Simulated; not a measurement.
Reactions of `[CH3][GeH]1[CH2][CH2]1`.

Calculated with an electronic-structure code (gas phase, PBE0-D4/def2-TZVP geometries, no zero-point term in ΔE). CCSD(T)/CBS is the MP2 limit (def2-TZVPP, def2-QZVPP) plus CCSD(T) − MP2 in def2-TZVPP, frozen cores. This one scheme is used for every species, atoms too. DFT in def2-TZVPP. No spin–orbit coupling; open shells (•) take unrestricted orbitals. Spin–orbit coupling would lower the free atoms: a little for C; clearly for Ge. def2 core potentials past Kr. Bonds to Ge, Sn, W are less sure, by a few kJ/mol each and by 10 to 20 or more in all where they break to atoms, as the def2 sets lack core-valence functions. Scalar relativity is left out up to krypton. One conformer a species, not always the lowest.

```tsv
reaction	ωB97M-V (kcal/mol)	r2SCAN-D4 (kcal/mol)
`[CH3][GeH]1[CH2][CH2]1` + `C=C` → `C=[CH][GeH]1[CH2][CH2]1` + CH₄	-1.3	-2.4
`[CH3][GeH]1[CH2][CH2]1` → `[CH2]1[CH2][GeH2]1` + `[CH2]` (triplet)	111.4	105.3
`[CH3][GeH]1[CH2][CH2]1` + H₂ → `[CH2]1[CH2][GeH2]1` + CH₄	-9.7	-9.8
`[CH3][GeH]1[CH2][CH2]1` → 3 C• + Ge• + 8 H•	1034.4	1038.4
`[CH3][GeH]1[CH2][CH2]1` + H–F → `[F][GeH]1[CH2][CH2]1` + CH₄	-15.0	-15.9
`[CH3][GeH]1[CH2][CH2]1` → `C[CH]1[CH2][GeH2]1`	6.5	6.2
`[CH3][GeH]1[CH2][CH2]1` + `[NH2][W](=[O])([OH])=[S]` → `C[O][W]([NH2])(=[O])=[S]` + `[CH2]1[CH2][GeH2]1`	17.0	16.5
`[CH3][GeH]1[CH2][CH2]1` + `[CH3][SnH]([NH2])[OH]` → `C[O][SnH]([CH3])[NH2]` + `[CH2]1[CH2][GeH2]1`	20.7	20.4
```

(1) Give the CCSD(T)/CBS values in the same order. (Best estimate.)

Largest T1 diagnostic: 0.022, for `[NH2][W](=[O])([OH])=[S]`.

Results:

(1) The calculation gave: -1.8, 111.2, -9.1, 1037.5, -12.2, 6.2, 17.3, 21.3 kcal/mol.

Wall times of runs on species here (2 to 14 atoms): B97M-V/def2-TZVPP single point (8 runs), 0.15 to 12 s each on 2 to 4 threads, plus one NVIDIA H100 GPU for one of the runs; PBE0-D4/def2-TZVP relaxation (14 runs), 0.15 s to 2.2 min each on 2 to 4 threads, plus one NVIDIA H100 GPU for 3 of the runs. They ran on various AMD EPYC, Arm Neoverse and Intel Xeon processors (where recorded). Some hosts and some GPUs were shared with other jobs. The program was a development build.
